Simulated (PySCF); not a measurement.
**Identify the compound**

An unknown has the formula C3H7NO2Si2. Its calculated NMR data are:

1H NMR (400 MHz, computed): δ 8.14 (s, 1H), 3.91 (s, 3H), 0.76 (s, 3H).

13C{1H} NMR (computed): δ 166.9 (CH), 125.5 (C), 3.6 (CH3).

[PySCF: σ from GIAO-PBE0/pcSseg-1; geometry from GFN2-xTB; one conformer; no relativistic terms; fast rotation and ring inversion assumed for equivalent nuclei; no solvent]

Referencing at the same level of theory: 1H (σ = 31.72 ppm) and 13C (σ = 186.93 ppm) vs TMS.

Which candidate is it?
A. CC1=N[Si@@H](O[SiH3])C1=O
B. C[Si@]([SiH3])(C#N)OC=O
C. CC1=N[SiH2]O[SiH2]C1=O
D. N#C[C@@]([SiH3])(C=O)O[SiH3]

Answers

B. 

1. Rings plus π bonds: 3 (no ring in the answer).
2. 3 carbon signals for 3 carbons: no two carbons are equivalent.
3. Carbon types of the structure: 1 × C, 1 × CH, 1 × CH3, leaving 3 H on heteroatoms.
4. δC 166.9: carbonyl carbon.
5. δC 125.5: nitrile carbon; C≡N carbons fall here, among the sp2 signals but without a proton.
6. δC 3.6: methyl carbon bonded to Si; an electropositive neighbour leaves it electron-rich and shielded.
7. δH 8.14: hydrogen on a carbonyl carbon.
8. δH 0.76: hydrogen on a methyl carbon bonded to Si; an electropositive neighbour shields it, as in TMS itself.

The others: N#C[C@@]([SiH3])(C=O)O[SiH3] has carbons computed at 201.4, 118.3, 71.0, with a different DEPT pattern; CC1=N[Si@@H](O[SiH3])C1=O has carbons computed at 216.8, 210.1, 19.7, with a different DEPT pattern; CC1=N[SiH2]O[SiH2]C1=O has carbons computed at 240.1, 195.0, 28.0, with a different DEPT pattern.

Shifts are as computed. Against solution values, carbons near 30 ppm lie about +3 ppm off and those near 130 ppm about +5 ppm. Of 1309 compounds with measured shifts, 239 miss one by over three times the rms of a fit or turn the order of signals round; such compounds aren't used in these exercises. Multiplicities follow the n + 1 count of equivalent neighbours, as no J values were calculated; m marks all less simple cases, F and P coupling included.

Run times: 4 timed runs behind this (PBE0/pcSseg-1 NMR shielding; inputs of 15 atoms) needed 53 to 76 s of wall time each, on one thread of Arm Neoverse N1. The hosts were shared with other jobs, which can slow a run.
